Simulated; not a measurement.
Charge is removed step by step from the 5p3/2 level of Ce+, starting from [Kr] 4d10 4f1 5s2 5p(1/2: 2, 3/2: 4) 5d2. Calculated with a radial shooting solver on a logarithmic mesh with Libxc functionals: Dirac Kohn-Sham, PBEsol, spin-unpolarised, spherical densities, finite nucleus; open shells fill j = l - 1/2 first; Fermi nuclear charge, rms radius 4.8771 fm. At the starting occupation the eigenvalue is -26.264 eV. Estimate the energy to remove one whole electron from this level, the eigenvalue at the end, and how far E(n) bends from a straight line.

Answer. Delta-SCF 31.318 eV; final eigenvalue -36.598 eV; the deviation from the straight line is -1.294 eV at 0.5 electron removed, the largest on the grid computed. Slater's transition state (half an electron removed) gives 31.263 eV. Integrating minus the eigenvalue over the occupation (Janak's theorem) gives 31.318 eV. The mean slope of the eigenvalue, de/dn, is 10.3 eV per electron.

Time and hardware: 11 timed runs behind this took 0.16 to 0.17 s of wall time each (median 0.16 s), on one thread (processor not recorded).
